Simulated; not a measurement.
**Molecular dynamics of C2H11GaSi**

The input (input.yaml):

```yaml
crystal:
  periodic: [false, false, false]
  atoms:
    - { symbol: Ga, position_ang: [-0.150975, -0.17868, -0.13061] }
    - { symbol: H, position_ang: [-0.082461, 0.471991, 1.473428] }
    - { symbol: C, position_ang: [1.55259, 0.282131, -1.045982] }
    - { symbol: H, position_ang: [1.746886, -0.506254, -1.803337] }
    - { symbol: H, position_ang: [1.348226, 1.212846, -1.617651] }
    - { symbol: C, position_ang: [2.75472, 0.464543, -0.1153] }
    - { symbol: H, position_ang: [2.981721, -0.458519, 0.457478] }
    - { symbol: H, position_ang: [3.67309, 0.726984, -0.68294] }
    - { symbol: H, position_ang: [2.585017, 1.272948, 0.625231] }
    - { symbol: H, position_ang: [-1.676891, -0.324379, -0.438966] }
    - { symbol: Si, position_ang: [0.316591, -2.519717, 1.036411] }
    - { symbol: H, position_ang: [0.179939, -3.358441, -0.212298] }
    - { symbol: H, position_ang: [1.708472, -2.739665, 1.571861] }
    - { symbol: H, position_ang: [-0.671492, -3.052154, 2.04192] }
    - { symbol: H, position_ang: [0.10067, -0.679534, 1.495155] }
basis:
  gaussian: { orbitals: def2-SVP }
hamiltonian:
  xc: pbe
md:
  timestep: 0.5
  n_steps: 200
  ensemble: nve
  temperature: 100.0
  initial_velocities: maxwell_boltzmann
  seed: 7479
```

Run as:

```bash
$ dft run input.yaml --threads 4 --pin off --max-ram 5120MiB --backend cpu --events-out ev --progress --plain --runs-dir out
```

It starts at the highest image of a converged band. Of that band: The profile has 2 maxima (images 2, 5) with wells between them (image 3): this band takes more than one step, which may be the mechanism or a detour left from its start path. A vibrational analysis at the climbing image gives one clearly imaginary mode, 1039i cm⁻¹: a first-order saddle point.

Output, in part (one step line in 3, the closing report, with atoms numbered from 0):

```
md step     0: t =     0.00 fs  T =   100.0 K  F+E_penalty+E_count = -62480.49722369 eV  E_kin = 0.168038 eV  conserved = -62480.32918570 eV  (29 SCF iters)
md step     3: t =     1.50 fs  T =    87.6 K  F+E_penalty+E_count = -62480.47612520 eV  E_kin = 0.147222 eV  conserved = -62480.32890296 eV  (31 SCF iters)
md step     6: t =     3.00 fs  T =    70.4 K  F+E_penalty+E_count = -62480.44691073 eV  E_kin = 0.118310 eV  conserved = -62480.32860093 eV  (31 SCF iters)
md step     9: t =     4.50 fs  T =    70.0 K  F+E_penalty+E_count = -62480.44633764 eV  E_kin = 0.117564 eV  conserved = -62480.32877343 eV  (31 SCF iters)
md step    12: t =     6.00 fs  T =    77.0 K  F+E_penalty+E_count = -62480.45817905 eV  E_kin = 0.129372 eV  conserved = -62480.32880725 eV  (31 SCF iters)
md step    15: t =     7.50 fs  T =    89.5 K  F+E_penalty+E_count = -62480.47895381 eV  E_kin = 0.150381 eV  conserved = -62480.32857317 eV  (30 SCF iters)
md step    18: t =     9.00 fs  T =   123.3 K  F+E_penalty+E_count = -62480.53576982 eV  E_kin = 0.207148 eV  conserved = -62480.32862191 eV  (31 SCF iters)
md step    21: t =    10.50 fs  T =   175.1 K  F+E_penalty+E_count = -62480.62330451 eV  E_kin = 0.294302 eV  conserved = -62480.32900250 eV  (29 SCF iters)
md step    24: t =    12.00 fs  T =   219.9 K  F+E_penalty+E_count = -62480.69871287 eV  E_kin = 0.369489 eV  conserved = -62480.32922433 eV  (31 SCF iters)
md step    27: t =    13.50 fs  T =   244.2 K  F+E_penalty+E_count = -62480.73961058 eV  E_kin = 0.410314 eV  conserved = -62480.32929677 eV  (31 SCF iters)
md step    30: t =    15.00 fs  T =   250.7 K  F+E_penalty+E_count = -62480.75032399 eV  E_kin = 0.421202 eV  conserved = -62480.32912233 eV  (30 SCF iters)
md step    33: t =    16.50 fs  T =   262.2 K  F+E_penalty+E_count = -62480.76916860 eV  E_kin = 0.440550 eV  conserved = -62480.32861813 eV  (30 SCF iters)
md step    36: t =    18.00 fs  T =   312.6 K  F+E_penalty+E_count = -62480.85422945 eV  E_kin = 0.525301 eV  conserved = -62480.32892830 eV  (29 SCF iters)
md step    39: t =    19.50 fs  T =   380.7 K  F+E_penalty+E_count = -62480.96915583 eV  E_kin = 0.639644 eV  conserved = -62480.32951176 eV  (29 SCF iters)
md step    42: t =    21.00 fs  T =   420.7 K  F+E_penalty+E_count = -62481.03652792 eV  E_kin = 0.706956 eV  conserved = -62480.32957203 eV  (29 SCF iters)
md step    45: t =    22.50 fs  T =   423.4 K  F+E_penalty+E_count = -62481.04063766 eV  E_kin = 0.711427 eV  conserved = -62480.32921080 eV  (31 SCF iters)
md step    48: t =    24.00 fs  T =   416.5 K  F+E_penalty+E_count = -62481.02859413 eV  E_kin = 0.699866 eV  conserved = -62480.32872832 eV  (31 SCF iters)
md step    51: t =    25.50 fs  T =   435.9 K  F+E_penalty+E_count = -62481.06131963 eV  E_kin = 0.732516 eV  conserved = -62480.32880391 eV  (31 SCF iters)
md step    54: t =    27.00 fs  T =   476.0 K  F+E_penalty+E_count = -62481.12916961 eV  E_kin = 0.799865 eV  conserved = -62480.32930494 eV  (29 SCF iters)
md step    57: t =    28.50 fs  T =   498.8 K  F+E_penalty+E_count = -62481.16758596 eV  E_kin = 0.838117 eV  conserved = -62480.32946878 eV  (29 SCF iters)
md step    60: t =    30.00 fs  T =   488.8 K  F+E_penalty+E_count = -62481.15055637 eV  E_kin = 0.821310 eV  conserved = -62480.32924639 eV  (29 SCF iters)
md step    63: t =    31.50 fs  T =   460.9 K  F+E_penalty+E_count = -62481.10351581 eV  E_kin = 0.774504 eV  conserved = -62480.32901185 eV  (29 SCF iters)
md step    66: t =    33.00 fs  T =   432.9 K  F+E_penalty+E_count = -62481.05634917 eV  E_kin = 0.727424 eV  conserved = -62480.32892524 eV  (29 SCF iters)
md step    69: t =    34.50 fs  T =   412.3 K  F+E_penalty+E_count = -62481.02163376 eV  E_kin = 0.692753 eV  conserved = -62480.32888106 eV  (29 SCF iters)
md step    72: t =    36.00 fs  T =   401.9 K  F+E_penalty+E_count = -62481.00429355 eV  E_kin = 0.675336 eV  conserved = -62480.32895778 eV  (29 SCF iters)
md step    75: t =    37.50 fs  T =   393.6 K  F+E_penalty+E_count = -62480.99063886 eV  E_kin = 0.661431 eV  conserved = -62480.32920806 eV  (29 SCF iters)
md step    78: t =    39.00 fs  T =   369.8 K  F+E_penalty+E_count = -62480.95056542 eV  E_kin = 0.621483 eV  conserved = -62480.32908238 eV  (29 SCF iters)
md step    81: t =    40.50 fs  T =   340.5 K  F+E_penalty+E_count = -62480.90081974 eV  E_kin = 0.572210 eV  conserved = -62480.32860991 eV  (29 SCF iters)
md step    84: t =    42.00 fs  T =   339.9 K  F+E_penalty+E_count = -62480.89976696 eV  E_kin = 0.571241 eV  conserved = -62480.32852618 eV  (29 SCF iters)
md step    87: t =    43.50 fs  T =   373.7 K  F+E_penalty+E_count = -62480.95703937 eV  E_kin = 0.628025 eV  conserved = -62480.32901388 eV  (29 SCF iters)
md step    90: t =    45.00 fs  T =   406.6 K  F+E_penalty+E_count = -62481.01251748 eV  E_kin = 0.683179 eV  conserved = -62480.32933876 eV  (30 SCF iters)
md step    93: t =    46.50 fs  T =   414.5 K  F+E_penalty+E_count = -62481.02562544 eV  E_kin = 0.696461 eV  conserved = -62480.32916420 eV  (29 SCF iters)
md step    96: t =    48.00 fs  T =   410.1 K  F+E_penalty+E_count = -62481.01798979 eV  E_kin = 0.689046 eV  conserved = -62480.32894399 eV  (29 SCF iters)
md step    99: t =    49.50 fs  T =   412.1 K  F+E_penalty+E_count = -62481.02131583 eV  E_kin = 0.692427 eV  conserved = -62480.32888925 eV  (29 SCF iters)
md step   102: t =    51.00 fs  T =   425.5 K  F+E_penalty+E_count = -62481.04392812 eV  E_kin = 0.714942 eV  conserved = -62480.32898565 eV  (29 SCF iters)
md step   105: t =    52.50 fs  T =   443.2 K  F+E_penalty+E_count = -62481.07387040 eV  E_kin = 0.744789 eV  conserved = -62480.32908165 eV  (30 SCF iters)
md step   108: t =    54.00 fs  T =   455.4 K  F+E_penalty+E_count = -62481.09438645 eV  E_kin = 0.765192 eV  conserved = -62480.32919459 eV  (29 SCF iters)
md step   111: t =    55.50 fs  T =   452.7 K  F+E_penalty+E_count = -62481.08987199 eV  E_kin = 0.760783 eV  conserved = -62480.32908939 eV  (29 SCF iters)
md step   114: t =    57.00 fs  T =   444.6 K  F+E_penalty+E_count = -62481.07587919 eV  E_kin = 0.747156 eV  conserved = -62480.32872309 eV  (29 SCF iters)
md step   117: t =    58.50 fs  T =   456.3 K  F+E_penalty+E_count = -62481.09551472 eV  E_kin = 0.766696 eV  conserved = -62480.32881892 eV  (29 SCF iters)
md step   120: t =    60.00 fs  T =   480.3 K  F+E_penalty+E_count = -62481.13642070 eV  E_kin = 0.807121 eV  conserved = -62480.32929969 eV  (30 SCF iters)
md step   123: t =    61.50 fs  T =   482.7 K  F+E_penalty+E_count = -62481.14045082 eV  E_kin = 0.811076 eV  conserved = -62480.32937474 eV  (29 SCF iters)
md step   126: t =    63.00 fs  T =   458.0 K  F+E_penalty+E_count = -62481.09855144 eV  E_kin = 0.769553 eV  conserved = -62480.32899856 eV  (29 SCF iters)
md step   129: t =    64.50 fs  T =   436.1 K  F+E_penalty+E_count = -62481.06150122 eV  E_kin = 0.732838 eV  conserved = -62480.32866361 eV  (29 SCF iters)
md step   132: t =    66.00 fs  T =   442.7 K  F+E_penalty+E_count = -62481.07270096 eV  E_kin = 0.743865 eV  conserved = -62480.32883594 eV  (29 SCF iters)
md step   135: t =    67.50 fs  T =   465.8 K  F+E_penalty+E_count = -62481.11195272 eV  E_kin = 0.782771 eV  conserved = -62480.32918210 eV  (29 SCF iters)
md step   138: t =    69.00 fs  T =   479.5 K  F+E_penalty+E_count = -62481.13491969 eV  E_kin = 0.805662 eV  conserved = -62480.32925788 eV  (29 SCF iters)
md step   141: t =    70.50 fs  T =   473.6 K  F+E_penalty+E_count = -62481.12510728 eV  E_kin = 0.795877 eV  conserved = -62480.32923075 eV  (29 SCF iters)
md step   144: t =    72.00 fs  T =   450.7 K  F+E_penalty+E_count = -62481.08632053 eV  E_kin = 0.757384 eV  conserved = -62480.32893647 eV  (30 SCF iters)
md step   147: t =    73.50 fs  T =   433.0 K  F+E_penalty+E_count = -62481.05625822 eV  E_kin = 0.727658 eV  conserved = -62480.32860048 eV  (29 SCF iters)
md step   150: t =    75.00 fs  T =   444.6 K  F+E_penalty+E_count = -62481.07587395 eV  E_kin = 0.747130 eV  conserved = -62480.32874430 eV  (29 SCF iters)
md step   153: t =    76.50 fs  T =   474.0 K  F+E_penalty+E_count = -62481.12579841 eV  E_kin = 0.796563 eV  conserved = -62480.32923522 eV  (30 SCF iters)
md step   156: t =    78.00 fs  T =   485.7 K  F+E_penalty+E_count = -62481.14555117 eV  E_kin = 0.816214 eV  conserved = -62480.32933669 eV  (29 SCF iters)
md step   159: t =    79.50 fs  T =   473.7 K  F+E_penalty+E_count = -62481.12487722 eV  E_kin = 0.795974 eV  conserved = -62480.32890349 eV  (29 SCF iters)
md step   162: t =    81.00 fs  T =   469.4 K  F+E_penalty+E_count = -62481.11756238 eV  E_kin = 0.788854 eV  conserved = -62480.32870878 eV  (29 SCF iters)
md step   165: t =    82.50 fs  T =   487.4 K  F+E_penalty+E_count = -62481.14812392 eV  E_kin = 0.819089 eV  conserved = -62480.32903508 eV  (29 SCF iters)
md step   168: t =    84.00 fs  T =   504.3 K  F+E_penalty+E_count = -62481.17673364 eV  E_kin = 0.847450 eV  conserved = -62480.32928402 eV  (29 SCF iters)
md step   171: t =    85.50 fs  T =   500.5 K  F+E_penalty+E_count = -62481.17019976 eV  E_kin = 0.841051 eV  conserved = -62480.32914864 eV  (29 SCF iters)
md step   174: t =    87.00 fs  T =   482.8 K  F+E_penalty+E_count = -62481.14035157 eV  E_kin = 0.811341 eV  conserved = -62480.32901062 eV  (29 SCF iters)
md step   177: t =    88.50 fs  T =   462.5 K  F+E_penalty+E_count = -62481.10603881 eV  E_kin = 0.777164 eV  conserved = -62480.32887521 eV  (29 SCF iters)
md step   180: t =    90.00 fs  T =   452.5 K  F+E_penalty+E_count = -62481.08905620 eV  E_kin = 0.760406 eV  conserved = -62480.32865024 eV  (29 SCF iters)
md step   183: t =    91.50 fs  T =   467.9 K  F+E_penalty+E_count = -62481.11517363 eV  E_kin = 0.786298 eV  conserved = -62480.32887538 eV  (29 SCF iters)
md step   186: t =    93.00 fs  T =   490.8 K  F+E_penalty+E_count = -62481.15408634 eV  E_kin = 0.824648 eV  conserved = -62480.32943817 eV  (29 SCF iters)
md step   189: t =    94.50 fs  T =   481.9 K  F+E_penalty+E_count = -62481.13919455 eV  E_kin = 0.809799 eV  conserved = -62480.32939513 eV  (29 SCF iters)
md step   192: t =    96.00 fs  T =   446.4 K  F+E_penalty+E_count = -62481.07893604 eV  E_kin = 0.750165 eV  conserved = -62480.32877112 eV  (29 SCF iters)
md step   195: t =    97.50 fs  T =   429.8 K  F+E_penalty+E_count = -62481.05090445 eV  E_kin = 0.722269 eV  conserved = -62480.32863568 eV  (29 SCF iters)
md step   198: t =    99.00 fs  T =   441.8 K  F+E_penalty+E_count = -62481.07150199 eV  E_kin = 0.742312 eV  conserved = -62480.32919018 eV  (29 SCF iters)
md step   200: t =   100.00 fs  T =   446.4 K  F+E_penalty+E_count = -62481.07953019 eV  E_kin = 0.750205 eV  conserved = -62480.32932497 eV  (28 SCF iters)
Total energy: -62481.07957794 eV, -2296.1373232925 hartree
Atom 0 at    -0.308430     0.262367    -0.243548 Å, force     0.419305     0.590935    -0.229126 eV/Å
Atom 1 at    -0.676246     1.408773     0.877163 Å, force     0.444673    -0.504417    -0.160460 eV/Å
Atom 2 at     1.594230    -0.045912    -1.026225 Å, force    -0.734483     0.607280     0.612270 eV/Å
Atom 3 at     1.763317    -1.052513    -1.446015 Å, force    -0.184607    -0.213347     0.030036 eV/Å
Atom 4 at     1.483928     0.637662    -1.899371 Å, force     0.095648    -0.045183    -0.168405 eV/Å
Atom 5 at     2.763861     0.418936    -0.144622 Å, force    -0.759591     0.524175     0.497334 eV/Å
Atom 6 at     2.729988    -0.026616     0.875014 Å, force     0.213125    -0.309136    -0.209389 eV/Å
Atom 7 at     3.733944     0.218967    -0.619051 Å, force     0.382351    -0.065941    -0.012818 eV/Å
Atom 8 at     2.698051     1.515057     0.081772 Å, force     0.073128    -0.248078    -0.307918 eV/Å
Atom 9 at    -1.655563    -0.090885    -1.018970 Å, force     0.114512    -0.369159    -0.061731 eV/Å
Atom 10 at     0.654489    -3.340653     1.345448 Å, force     0.419825    -0.276637     0.151569 eV/Å
Atom 11 at     1.791311    -3.939854     0.547580 Å, force    -0.125968     0.091507     0.109267 eV/Å
Atom 12 at     0.781553    -3.723549     2.802140 Å, force    -0.158476    -0.139715    -0.202087 eV/Å
Atom 13 at    -0.638450    -3.698863     0.704464 Å, force    -0.256095    -0.204208     0.045417 eV/Å
Atom 14 at     0.752802    -1.864145     1.320583 Å, force     0.056652     0.561924    -0.093959 eV/Å
Dipole moment:     0.216148    -0.225001     0.004381 e Å
```

All steps were run. The conserved energy stayed within 0.048 meV per atom of its start (net change -0.0093 meV per atom), so the integration is sound. The kinetic energy rose, since the run started high on the potential surface and went downhill. It ends in pieces (C2H7Ga + H4Si), so much of that is their flight and rotation, not heat. A run of 0.1 ps of so small a system gives no equilibrium averages. The orbitals stay closed-shell, which can raise the energy where a bond breaks towards radicals; this wasn't checked here.

Between its relaxed ends the band would form Ga1–Si11, H2–H15 and break Ga1–H2, Si11–H15. These pairs go: Ga1–Si11 2.66 → 4.05 Å, H2–H15 1.17 → 3.60 Å, Ga1–H2 1.73 → 1.64 Å, Si11–H15 1.91 → 1.48 Å. In the last frame they stand as before the step (other bonds may differ from the relaxed reactants and products). Also parted: Ga1–H15 1.72 → 2.85 Å. It ends as C2H7Ga + H4Si. Pairs count as bonded within 1.25 times the sum of covalent radii (0.12 Å more for H–H).

Last frame:

```xyz
15
Properties=species:S:1:pos:R:3
Ga -0.308 0.262 -0.243
H -0.676 1.409 0.877
C 1.594 -0.046 -1.026
H 1.763 -1.052 -1.446
H 1.484 0.638 -1.899
C 2.764 0.419 -0.145
H 2.730 -0.027 0.875
H 3.734 0.219 -0.619
H 2.698 1.515 0.082
H -1.656 -0.091 -1.019
Si 0.654 -3.341 1.345
H 1.791 -3.940 0.548
H 0.782 -3.724 2.802
H -0.638 -3.699 0.705
H 0.753 -1.864 1.321
```

Run time: 3.6 min on 4 threads of AMD EPYC 9B14 (Zen 4), on a shared host, peak memory 0.22 GiB.
